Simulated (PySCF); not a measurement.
PySCF (NMR shieldings with GIAOs, density fitting), isolated neutral molecules in closed-shell states, PBE0-D3(BJ)/def2-SVP geometries kept fixed through all settings. Starting from PBE0/def2-SVP, one thing was changed at a time: the basis to aug-cc-pVDZ, the basis to STO-3G, the basis to cc-pVTZ, the basis to pcSseg-0.

Changes against PBE0/def2-SVP in 4 molecules:

| molecule | changed to | mean 1H shielding (ppm) | HOMO energy (eV) | mean 13C shielding (ppm) |
| --- | --- | --- | --- | --- |
| C[O+](C)[BH2-]P | aug-cc-pVDZ | -0.21 | -0.15 | +1.3 |
| C[O+](C)[BH2-]P | STO-3G | +2.31 | +3.28 | +45.3 |
| C[O+](C)[BH2-]P | cc-pVTZ | -0.23 | -0.13 | -9.5 |
| C[O+](C)[BH2-]P | pcSseg-0 | +1.13 | -0.01 | -7.4 |
| BSCCC | aug-cc-pVDZ | -0.17 | -0.03 | -0.6 |
| BSCCC | STO-3G | +1.72 | +2.56 | +39.9 |
| BSCCC | cc-pVTZ | -0.17 | -0.02 | -8.3 |
| BSCCC | pcSseg-0 | +1.17 | -0.32 | -2.3 |
| FC(F)=C(F)BP | aug-cc-pVDZ | -0.12 | -0.12 | +2.7 |
| FC(F)=C(F)BP | STO-3G | +2.63 | +3.64 | +67.9 |
| FC(F)=C(F)BP | cc-pVTZ | -0.13 | -0.06 | -13.0 |
| FC(F)=C(F)BP | pcSseg-0 | +1.22 | -0.20 | -21.5 |
| COCOC(F)F | aug-cc-pVDZ | -0.39 | -0.11 | +1.2 |
| COCOC(F)F | STO-3G | +2.90 | +3.53 | +53.8 |
| COCOC(F)F | cc-pVTZ | -0.32 | -0.05 | -10.8 |
| COCOC(F)F | pcSseg-0 | +0.78 | -0.10 | -11.5 |

For `[SiH3]/C=C\[SiH2]P` the PBE0/def2-SVP run gave mean 1H shielding 27.04 ppm, HOMO energy -7.27 eV, mean 13C shielding 47.5 ppm. The changed runs lost their labels:

```csv
run,mean 1H shielding (ppm),HOMO energy (eV),mean 13C shielding (ppm)
A,28.46,-7.36,38.8
B,30.13,-4.37,113.9
C,26.88,-7.29,47.6
D,26.86,-7.29,33.3
```

Which run belongs to which change?

A: pcSseg-0; B: STO-3G; C: aug-cc-pVDZ; D: cc-pVTZ.

```json
{"run": "A", "change of mean 1H shielding (ppm), here / mean of the others": "+1.42 / +1.08", "change of HOMO energy (eV), here / mean of the others": "-0.09 / -0.16", "change of mean 13C shielding (ppm), here / mean of the others": "-8.7 / -10.7", "next best match": "cc-pVTZ"}
{"run": "B", "change of mean 1H shielding (ppm), here / mean of the others": "+3.09 / +2.39", "change of HOMO energy (eV), here / mean of the others": "+2.90 / +3.25", "change of mean 13C shielding (ppm), here / mean of the others": "+66.4 / +51.7", "next best match": "pcSseg-0"}
{"run": "C", "change of mean 1H shielding (ppm), here / mean of the others": "-0.16 / -0.22", "change of HOMO energy (eV), here / mean of the others": "-0.02 / -0.10", "change of mean 13C shielding (ppm), here / mean of the others": "+0.1 / +1.1", "next best match": "cc-pVTZ"}
{"run": "D", "change of mean 1H shielding (ppm), here / mean of the others": "-0.18 / -0.21", "change of HOMO energy (eV), here / mean of the others": "-0.02 / -0.06", "change of mean 13C shielding (ppm), here / mean of the others": "-14.2 / -10.4", "next best match": "aug-cc-pVDZ"}
```

Each run is given to the change whose mean effect on the other molecules lies nearest, every quantity measured in units of its scatter between molecules.

Would one quantity have been enough? Give each run to the change with the nearest mean effect on that quantity alone.

mean 1H shielding: 3 of 4 runs rightly; HOMO energy: 2 of 4 runs rightly; mean 13C shielding: 2 of 4 runs rightly.

Only sets that this rule tells apart clearly are shown.

Wall times with 10 to 15 atoms in the input: PBE0/STO-3G NMR shielding (5 runs), 3 to 3.8 s each; PBE0/pcSseg-0 NMR shielding (5 runs), 5.1 to 6.5 s each; PBE0/def2-SVP NMR shielding (5 runs), 9.6 to 11 s each; PBE0/aug-cc-pVDZ NMR shielding (5 runs), 23 to 29 s each; PBE0/cc-pVTZ NMR shielding (5 runs), 38 to 46 s each. They ran on one thread of Arm Neoverse V1 or Arm Neoverse V2. Each time covers all that its run computed. The hosts were shared, so the times are rough.
